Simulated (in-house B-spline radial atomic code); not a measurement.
Levels of two electrons outside the [Xe] 4f14 5d10 core along the 80-electron series, above the ground level 6s2 J0; labels give the leading configuration and J, and a prime marks the next level of the same label. Computed with a B-spline radial code for spherical atoms: configuration interaction with many-body perturbation theory for the core, Breit and QED.

| ion | Z | first ionisation energy (eV) | excitation of 6s6p J1' (eV) | core correlation Breit and QED part of 6s6p J1' (eV) | excitation of 5f6s J2 (eV) | core correlation Breit and QED part of 5f6s J2 (eV) | excitation of 5f6s J3' (eV) | core correlation Breit and QED part of 5f6s J3' (eV) | excitation of 6s6p J0 (eV) | core correlation Breit and QED part of 6s6p J0 (eV) |
| --- | --- | --- | --- | --- | --- | --- | --- | --- | --- | --- |
| Th10+ | 90 | 167.5 | 32.55 | -0.046258 | 37.652 | -0.36097 | 39.62 | -0.12792 | 17.544 | 0.89324 |
| Pa11+ | 91 | 189.3 | 35.559 | -0.087382 | 36.724 | -0.44577 | 38.862 | -0.23077 | 18.801 | 0.9062 |
| U12+ | 92 | 212.2 | 38.686 | -0.12824 | 35.462 | -0.51973 | 37.788 | -0.31437 | 20.056 | 0.91935 |
| Np13+ | 93 | 236.2 | 41.96 | -0.16942 | 33.915 | -0.58826 | 36.444 | -0.39204 | 21.325 | 0.9326 |
| Pu14+ | 94 | 261.2 | 45.367 | -0.21118 | 32.091 | -0.6528 | 34.839 | -0.46531 | 22.591 | 0.94612 |
| Am15+ | 95 | 287.2 | 48.933 | -0.25398 | 30.031 | -0.7149 | 33.017 | -0.53573 | 23.87 | 0.95979 |
| Cm16+ | 96 | 314.3 | 52.669 | -0.29819 | 27.761 | -0.77547 | 31.001 | -0.60426 | 25.164 | 0.97364 |
| Bk17+ | 97 | 342.4 | 56.572 | -0.3439 | 25.288 | -0.8351 | 28.803 | -0.67156 | 26.462 | 0.98783 |
| Cf18+ | 98 | 371.6 | 60.656 | -0.39137 | 22.636 | -0.89436 | 26.445 | -0.73822 | 27.77 | 1.0025 |
| Es19+ | 99 | 401.9 | 64.936 | -0.44078 | 19.827 | -0.9537 | 23.951 | -0.80472 | 29.09 | 1.0179 |

Run times: 10 timed runs behind this took 75 s to 4.5 min of wall time each (median 2.9 min), on one thread (processor not recorded).
